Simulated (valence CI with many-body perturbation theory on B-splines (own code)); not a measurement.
## A CI+MBPT run for Hs LXXVII

Computed by valence CI with perturbative core correlation (CI+MBPT): four valence electrons over a frozen Dirac-Fock core [Ar] 3d10, radial functions for each j: 6 s, 6 p, 5 d, 3 f, 1 g, with the one-electron correlation potential Σ1 (screened to all orders), the two-electron term Σ2, the three-electron term Σ3, Breit, model QED; selected single and double excitations, second order for the rest, scaled by the run's own slope (own B-spline code, finite nucleus).

Command, and the settings that its task file holds:

```sh
python run_cv.py task.json out
```

```
atom Hs  Z=108  mass_number=269  rms_radius_fm=5.9666
core [Ar] 3d10
valence 4s2 4p2
avg = 1
basis = S
breit = 1
cap = 20000
capref = 1200
cscale = 1
de = 0.0
dress = 0
eps = 2e-08
extrap = 1
h = 0.27
hh = 1
l2 = 3
lcore = 6
maxit = 60
n2 = 5
natural = 1
nlev = 30
nno = [3, 3, 3, 2, 1]
nroot = 26
nsp = [3, 3, 2, 1, 0]
pt2 = 1
qed = 1
rpa = 1
s1 = 1
s2 = 1
s3 = 1
screen = 1
tol = 2e-05
whole = 1
```

It took 24 s on 1 thread of Arm Neoverse V2 (shared host).

Log. The first blocks belong to the next ion, which gives the ionisation energy. Fields: 2J, parity (1 odd), roots, reference size, generating configurations, candidates as configurations/state functions, variational space P, stored matrix elements, Davidson steps; e2 is the range of second-order energies in hartree. The first line gives the box (bohr), its intervals, the orbitals and the steps of their self-consistent field. Window is the range of levels sought, series limit the energy at which the first omitted orbital would enter, core excitation an estimate of the first excitation out of the core, left out the lowest levels not solved, and shifts from estimates the range by which levels moved from their first estimate, all in cm⁻¹.

```
rmax 1.5 intervals 54 orbitals 36 references ['4s2 4p2', '4s2 4p 4d', '4s 4p3', '4s2 4p 4f', '4s2 4d2'] scf 3 t 1.0
2J=1 par=1 roots 2 ref 23 generators 2 cand 661/951 P 537/805 nnz 0 it 0
2J=1 par=1 roots 2 ref 23 generators 5 cand 623/907 P 635/937 nnz 0 it 0
   second order: generators 9 cand 735/1110 e2 -0.00000 -0.00000
reference levels 698, estimated 175, window 14788839 1/cm; series limit 27885186, core excitation 30801619
2J=0 par=0 roots 3 ref 34 generators 8 cand 1530/2576 P 1790/2762 nnz 6.6e+05 it 3
2J=0 par=0 roots 3 ref 34 generators 10 cand 1391/2348 P 1972/3105 nnz 8.1e+05 it 4
   second order: generators 18 cand 3391/6622 e2 -0.00002 -0.00000
2J=2 par=0 roots 3 ref 70 generators 4 cand 2049/8441 P 1239/3999 nnz 1.8e+06 it 4
2J=2 par=0 roots 3 ref 70 generators 9 cand 3396/15594 P 1837/6443 nnz 4.6e+06 it 4
   second order: generators 12 cand 3038/14739 e2 -0.00002 -0.00001
2J=4 par=0 roots 6 ref 106 generators 9 cand 3265/16636 P 1324/3995 nnz 1.6e+06 it 4
2J=4 par=0 roots 6 ref 106 generators 17 cand 4731/29909 P 2555/10173 nnz 9e+06 it 5
   second order: generators 32 cand 4600/32168 e2 -0.00005 -0.00001
2J=4 par=1 roots 8 ref 58 generators 11 cand 3321/17983 P 1218/3999 nnz 1.7e+06 it 6
2J=4 par=1 roots 8 ref 58 generators 23 cand 5046/33259 P 2704/11325 nnz 1.1e+07 it 8
   second order: generators 31 cand 4432/31674 e2 -0.00002 -0.00000
2J=2 par=1 roots 6 ref 46 generators 9 cand 3051/12852 P 1442/3998 nnz 1.6e+06 it 5
2J=2 par=1 roots 6 ref 46 generators 20 cand 4636/22690 P 2477/8044 nnz 5.7e+06 it 5
   second order: generators 26 cand 3856/19750 e2 -0.00002 -0.00001
2J=6 par=1 roots 6 ref 53 generators 10 cand 3942/23798 P 1213/4000 nnz 1.7e+06 it 4
2J=6 par=1 roots 6 ref 53 generators 20 cand 4710/33057 P 2763/12109 nnz 1.2e+07 it 5
   second order: generators 33 cand 5099/40130 e2 -0.00002 -0.00001
2J=6 par=0 roots 4 ref 96 generators 6 cand 3417/20365 P 1100/3995 nnz 1.7e+06 it 4
2J=6 par=0 roots 4 ref 96 generators 14 cand 4538/33033 P 2396/10887 nnz 1e+07 it 5
   second order: generators 27 cand 4944/38107 e2 -0.00004 -0.00001
2J=8 par=0 roots 2 ref 82 generators 4 cand 2537/15143 P 1237/3998 nnz 1.7e+06 it 4
2J=8 par=0 roots 2 ref 82 generators 10 cand 3852/26043 P 1942/7768 nnz 5.8e+06 it 5
   second order: generators 20 cand 4712/35179 e2 -0.00004 -0.00002
2J=0 par=1 roots 3 ref 17 generators 7 cand 2226/3924 P 2036/3094 nnz 7.9e+05 it 4
2J=0 par=1 roots 3 ref 17 generators 10 cand 2367/4618 P 2226/3403 nnz 9.2e+05 it 4
   second order: generators 20 cand 3240/6144 e2 -0.00001 -0.00000
2J=8 par=1 roots 2 ref 37 generators 4 cand 2112/12352 P 1076/3994 nnz 1.7e+06 it 4
2J=8 par=1 roots 2 ref 37 generators 9 cand 3976/24539 P 1616/6652 nnz 4.7e+06 it 5
   second order: generators 14 cand 4311/28093 e2 -0.00002 -0.00002
left out: unestimated 21452029, estimated 16037071, shifts from estimates -1 to 71
operators 1.5
```

The Davidson iterations converged.

The last digits are not significant, and no measured levels were compared; by estimate large intervals hold to a few tenths of a per cent, small ones and those within an open d or f shell to about a per cent.

```yaml
Valence_energy: -1042.942 hartree
Ionisation_energy: "6842.3 eV (NIST: 6840 ± 110 eV (theoretical))"
Reference_configurations_for_the_orbitals: 4s2 4p2, 4s2 4p 4d, 4s 4p3, 4s2 4p 4f, 4s2 4d2
Radial_orbitals: 36
Box_radius: 1.488 bohr
Largest_variational_space: 12109
Lowest_levels: (4s^2 4p1/2^2) J=0 0.0, (4s^2 4p1/2 4p3/2) J=1 762.1, (4s^2 4p1/2 4p3/2) J=2 768.8, (4s 4p1/2^2 4p3/2) J=2 960.8, (4s 4p1/2^2 4p3/2) J=1 984.3, (4s^2 4p1/2 4d3/2) J=2 1041.0, (4s^2 4p1/2 4d3/2) J=1 1074.8, (4s^2 4p1/2 4d5/2) J=2 1200.8, (4s^2 4p1/2 4d5/2) J=3 1203.1, (4s 4p1/2^2 4d3/2) J=1 1241.9, (4s 4p1/2^2 4d3/2) J=2 1249.2, (4s 4p1/2^2 4d5/2) J=3 1397.2, (4s 4p1/2^2 4d5/2) J=2 1411.1, (4s^2 4p1/2 4f5/2) J=3 1494.7 eV
```

Levels are named by their leading jj configuration (3d3/2^4 stands for four electrons in 3d with j = 3/2), which in mixed levels can hold well under half, so a name can repeat and another be missing.
